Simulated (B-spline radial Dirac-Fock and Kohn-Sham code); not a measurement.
# Levels of muonic ²⁰⁸Pb

Nucleus: ²⁰⁸Pb, uniformly charged sphere, rms radius 5.5012 fm (measured, Angeli and Marinova 2013).

These are calculated numbers from a radial atomic solver; the model is the Dirac equation of a negative muon with reduced mass in the field of a spherical finite nucleus, with the Uehling potential to all orders; nuclear polarisation, deformation, hyperfine structure, self-energy, higher-order vacuum polarisation, relativistic recoil and electron screening are left out.

```
 level  binding (keV)  point nucleus, no QED (keV)  vacuum polarisation (keV)  ⟨r⟩ (fm)
 1s1/2          10560                        20990                     66.608       8.2
 2s1/2           3589                         5385                     19.176      24.4
 2p1/2           4819                         5385                     32.441      15.3
 2p3/2           4635                         4837                     29.932      16.1
 3s1/2           1760                         2330                      7.463      50.0
 3p1/2           2140                         2330                     10.788      38.2
 3p3/2           2093                         2167                     10.272      39.1
 3d3/2           2173                         2167                     10.537      31.2
 3d5/2           2130                         2122                      9.875      32.2
 4d3/2           1219                         1216                      4.563      63.1
 4d5/2           1201                         1197                      4.313      64.2
 4f5/2           1201                         1197                      3.780      54.8
 4f7/2           1192                         1188                      3.672      55.5
 5f5/2          768.3                        766.4                      1.898      96.3
 5f7/2          763.6                        761.7                      1.846      97.1
 5g7/2          763.3                        761.7                      1.592      84.6
 5g9/2          760.5                        759.0                      1.567      85.1
 6g7/2          530.0                        529.1                      0.878     135.6
 6g9/2          528.4                        527.5                      0.864     136.2
 6h9/2          528.3                        527.5                      0.731     120.6
6h11/2          527.2                        526.5                      0.724     121.1
```

Task: By how much does the finite nuclear size lower the 1s binding energy?

Result: By 10500 keV, 50.02 % of the point-nucleus value (point value plus vacuum polarisation less the binding energy). The 1s orbit has ⟨r⟩ = 8.2 fm.
